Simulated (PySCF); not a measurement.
PySCF was given this input:
```python
from pyscf import gto, scf, dft, solvent

mol = gto.M(
    atom='''
Si   -0.36675138   -0.05511610   -0.43812856
C    -1.24421669    1.61578615   -0.55712906
C    -1.27709506   -1.24986970    0.73450234
O     1.10487854    0.35760015    0.12915782
C     2.16501250   -0.47866894    0.47951788
H    -0.24106612   -0.71016511   -1.75264544
H    -2.23728455    1.48940003   -0.97437540
H    -0.70080656    2.30270175   -1.19679374
H    -1.35036338    2.08613573    0.41536555
H    -0.77262670   -2.21099946    0.79620520
H    -1.33268420   -0.84577347    1.74264273
H    -2.29305958   -1.44002184    0.40399370
H     2.51776417   -1.04292084   -0.38738106
H     1.86639863   -1.18619493    1.25689012
H     2.97701486    0.14517717    0.85528867
''',
    basis='6-31g',
    verbose=4,
)

mf = dft.RKS(mol)
mf.xc = 'm062x'
mf = mf.PCM()
mf.with_solvent.method = 'SS(V)PE'
mf.with_solvent.eps = 4.7113
mf.kernel()
```

### Question
What does this run give for the Mulliken (on the basis functions themselves) charges in atom order, dipole moment, total energy, nuclear repulsion energy, number of basis functions?

### Answer

The Mulliken (on the basis functions themselves) charges in atom order is Si1 1.08, C2 -0.78, C3 -0.80, O4 -0.78, C5 -0.16, H6 -0.16, H7 0.18, H8 0.19, H9 0.19, H10 0.18, H11 0.19, H12 0.19, H13 0.16, H14 0.15, H15 0.18 and the dipole moment is 1.66 D. The total energy comes out as -484.8623 Eh and the nuclear repulsion energy comes out as 248.3746 Eh. The number of basis functions comes out as 69.
